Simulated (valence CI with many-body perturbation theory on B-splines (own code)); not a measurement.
## Missing levels of Es L

Method: valence CI with perturbative core correlation (CI+MBPT): four valence electrons over a frozen Dirac-Fock core [Kr] 4d10, radial functions for each j: 7 s, 7 p, 7 d, 7 f, 4 g, 2 h, with the one-electron correlation potential Σ1, the two-electron term Σ2, the three-electron term Σ3, Breit, model QED; selected CI, second order for the rest, scaled by the run's own slope (own B-spline code, finite nucleus).

No measured spectrum was set against this ion. As an estimate, large intervals hold to a few tenths of a per cent, small ones and those within an open d or f shell to about a per cent. The list stops below the first excitations out of the core.

```csv
Level,E (eV)
(4f5/2^4) J=4,0.000
(4f5/2^4) J=2,?
(4f5/2^3 4f7/2) J=5 [a],17.879
(4f5/2^4) J=0,?
(4f5/2^3 4f7/2) J=4 [a],?
(4f5/2^3 4f7/2) J=1 [a],22.933
(4f5/2^3 4f7/2) J=6 [a],23.260
(4f5/2^3 4f7/2) J=7,24.357
(4f5/2^3 4f7/2) J=3 [a],?
(4f5/2^3 4f7/2) J=2 [a],25.066
(4f5/2^3 4f7/2) J=8,25.069
(4f5/2^3 4f7/2) J=3 [b],25.849
(4f5/2^3 4f7/2) J=2 [b],?
(4f5/2^3 4f7/2) J=5 [b],29.592
(4f5/2^3 4f7/2) J=4 [b],33.224
(4f5/2^3 4f7/2) J=1 [b],35.972
(4f5/2^3 4f7/2) J=4 [c],38.133
(4f5/2^3 4f7/2) J=6 [b],38.821
(4f5/2^2 4f7/2^2) J=6 [a],?
(4f5/2^3 4f7/2) J=5 [c],41.214
```

Levels are named by their leading jj configuration (3d3/2^4 stands for four electrons in 3d with j = 3/2), which in mixed levels can hold well under half, so a name can repeat and another be missing. Letters in brackets count levels of one name in rising energy.

(1) The levels stand in rising order. What does the calculation give for the missing energies?

Results:

(1) (4f5/2^4) J=2 6.188; (4f5/2^4) J=0 19.246; (4f5/2^3 4f7/2) J=4 [a] 21.576; (4f5/2^3 4f7/2) J=3 [a] 24.651; (4f5/2^3 4f7/2) J=2 [b] 27.202; (4f5/2^2 4f7/2^2) J=6 [a] 39.591.

Run time: the calculation behind this needed 2.5 min of wall time on one thread of Intel Xeon at 2.3 GHz. The host was shared with other jobs.
